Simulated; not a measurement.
Values are calculated unless marked as measured or tabulated.
The einsteinium ion Es44+, 55 electrons, occupied as [Kr] 4d10 4f9.

Code: a radial shooting solver on a logarithmic mesh with Libxc functionals. Model: Dirac Kohn-Sham, PBE, spin-unpolarised, spherical densities, point nucleus; open shells are shared between the two j in proportion to 2j + 1.

Energy parts (eV):
total: -894071.64
kinetic: 1158154.61
electron-nucleus: -2261723.14
Hartree: 222465.41
exchange-correlation: -12968.51

Orbitals (lengths in bohr, moments of r in powers of bohr; r(90%) holds 90 % of the orbital's charge):
orbital     occ.  eigenvalue (eV)  r(90%)  <1/r>  small-component weight
1s1/2          2        -140789.0  0.0227  142.0                1.52e-01
2s1/2          2        -28501.34  0.0800  36.49                3.64e-02
2p1/2          2        -27594.46  0.0688  36.30                3.66e-02
2p3/2          4        -22032.04  0.0837  24.83                2.99e-02
3s1/2          2        -8655.453   0.194  13.17                1.27e-02
3p1/2          2        -8248.742   0.186  13.04                1.27e-02
3p3/2          4        -6931.789   0.213  9.993                1.07e-02
3d3/2          4        -6317.639   0.190  9.888                1.06e-02
3d5/2          6        -6062.342   0.197  9.328                1.01e-02
4s1/2          2        -3476.925   0.394  5.823                5.03e-03
4p1/2          2        -3290.770   0.393  5.711                4.94e-03
4p3/2          4        -2906.232   0.439  4.678                4.24e-03
4d3/2          4        -2621.092   0.435  4.532                4.04e-03
4d5/2          6        -2549.363   0.447  4.338                3.89e-03
4f5/2    3.85714        -2186.110   0.423  4.139                3.57e-03
4f7/2    5.14286        -2164.796   0.428  4.068                3.51e-03
5s1/2          0        -1828.839   0.700  3.044                2.33e-03
5p1/2          0        -1743.200   0.710  2.972                2.26e-03
5p3/2          0        -1599.404   0.771  2.579                2.04e-03

The highest occupied level is 4f7/2 at -2164.8 eV. The density falls to 0.001 e/bohr^3 at r = 0.92 bohr. Summed over all electrons, <r^2> = 3.009 bohr^2, which gives a Langevin (diamagnetic) susceptibility term of -2.38 x 10^-6 cm^3/mol. For comparison, the ionisation energy in NIST's Atomic Spectra Database is 2130 eV (theoretical). In exact Kohn-Sham theory the highest level is minus the ionisation energy, but local and semilocal functionals leave it too shallow, through self-interaction and a potential that decays too fast; potentials with the right tail come closer.

Beside tabulated values, note that spin-unpolarised runs miss the spin-polarisation part of the exchange energy of open shells.

The run behind this took 0.14 s on one thread (processor not recorded).
